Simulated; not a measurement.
C2H4ClNOSi can be A, `C[Si](O)(Cl)C#N`, or B, `CO[SiH](Cl)C#N`.

Gas-phase electronic energies from the program, PBE0-D4/def2-TZVP geometries. CCSD(T)/CBS is the MP2 limit (def2-TZVPP, def2-QZVPP) plus CCSD(T) − MP2 in def2-TZVPP, frozen cores. Functionals use def2-TZVPP. B3LYP here is the variant with VWN-RPA as its local correlation; programs differ in this. Each species was taken in one conformer, which may not be the lowest.

Question: Which isomer does CCSD(T)/CBS put lower? Give the gap. (Estimate.)

Answer: Computed: A, by 112.3 kJ/mol.

Question: Give E(B) − E(A) in kJ/mol with B2PLYP, CCSD(T)/def2-TZVPP, r2SCAN-D4, CCSD/def2-TZVPP, PBE0-D4, B3LYP-D4, ωB97M-V. (An estimate is asked.)

Answer: The calculation gave: B2PLYP 107.7, CCSD(T)/def2-TZVPP 109.5, r2SCAN-D4 115.2, CCSD/def2-TZVPP 108.6, PBE0-D4 113.7, B3LYP-D4 105.6, ωB97M-V 113.0. None reverses the order clearly.

Largest T1 diagnostic: 0.012.

In def2-TZVPP, CCSD(T) changes the Hartree–Fock value by +12.9 kJ/mol (the triples alone add +1.0 kJ/mol) and MP2 changes it by +19.4 kJ/mol.

Wall-clock times of runs on species here (10 atoms): PBE0-D4/def2-TZVPP single point (2 runs), 3.6 to 3.9 s each; CCSD(T)/def2-TZVPP single point (2 runs), 3.7 to 3.8 min each. They ran on 4 threads of Arm Neoverse V1 or Arm Neoverse V2. The hosts were shared, so the times are rough. The program was a development build.
